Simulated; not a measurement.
```yaml
crystal:
  periodic: [false, false, false]
  atoms:
    - {symbol: Pb, position_ang: [-1.297571, -0.130103, 0.580138]}
    - {symbol: Pb, position_ang: [0.930401, 1.066679, 0.394002]}
    - {symbol: Pb, position_ang: [0.314708, -0.936603, -0.917872]}
    - {symbol: F, position_ang: [0.080070, 0.187509, 1.424523]}
    - {symbol: F, position_ang: [-0.355650, -1.168646, 0.249049]}
    - {symbol: F, position_ang: [-1.084625, -0.287865, -0.900456]}
    - {symbol: F, position_ang: [-0.555951, 1.262607, 0.199685]}
    - {symbol: F, position_ang: [0.640284, 0.547248, -0.959519]}
    - {symbol: F, position_ang: [1.368541, -0.437253, 0.071864]}
basis:
  gaussian: {orbitals: def2-SVPD}
total_charge: 1
magnetization: {spin_polarized: true, initial_magnetization: 1}
hamiltonian: {xc: {name: PBEsol}, dispersion: d3bj}
output: {forces: true}
```

```sh
$ dft run in.yaml --threads 4 --pin off --events-out ev --progress --plain --max-ram 8704MiB
```

Shortened log:

```
Functional definition: PBEsol
2139 factors; their error is unknown
mean field evaluation 1: about -31798.5477 eV, gradient 1.1e2 eV
mean field evaluation 2: about -31718.3991 eV, gradient 1.9e2 eV
mean field evaluation 4: about -31826.0408 eV, gradient 2.1e1 eV
mean field evaluation 8: about -31828.1074 eV, gradient 6.1e0 eV
mean field evaluation 16: about -31828.3718 eV, gradient 3.1e-3 eV
mean field -31828.37178307 eV, -1169.6710889827 hartree, gradient 2.7e-5 eV, S^2 0.750944; 1 other end points of the search recorded, 0 dependent functions left out
reference -31828.37184115 eV, -1169.6710911169 hartree; 60, 59 occupied and 174, 175 virtual orbitals, 2139 factors
Total energy: -31828.54920531 eV, -1169.6776091298 hartree
Atom 0 at    -1.297571    -0.130103     0.580138 Å, force  -103.603412    22.926191    67.490726 eV/Å
Atom 1 at     0.930401     1.066679     0.394002 Å, force    76.322110    73.848174    47.075618 eV/Å
Atom 2 at     0.314708    -0.936603    -0.917872 Å, force    49.954526   -74.226245  -120.293952 eV/Å
Atom 3 at     0.080070     0.187509     1.424523 Å, force     6.984382   -13.561356    39.918409 eV/Å
Atom 4 at    -0.355650    -1.168646     0.249049 Å, force    -0.460627   -69.865931    67.390097 eV/Å
Atom 5 at    -1.084625    -0.287865    -0.900456 Å, force   -35.777600    15.740716   -54.705421 eV/Å
Atom 6 at    -0.555951     1.262607     0.199685 Å, force   -37.368541    36.203196   -14.116583 eV/Å
Atom 7 at     0.640284     0.547248    -0.959519 Å, force    -2.390412    31.435253   -60.939785 eV/Å
Atom 8 at     1.368541    -0.437253     0.071864 Å, force    46.339575   -22.499999    28.180890 eV/Å
Dipole moment:     0.114189    -0.253991    -0.287113 e Å
```

(1) Something in this input is off. What?

## Answers

(1) The geometry is squeezed to about two thirds of its size. The run converged. The result belongs to that input, not to the species as meant.

Time and hardware: a run of the calculation behind this (9 atoms in its input) took 52 s of wall time on 4 threads of Arm Neoverse N1. The host was shared with other jobs. The program was a development build.
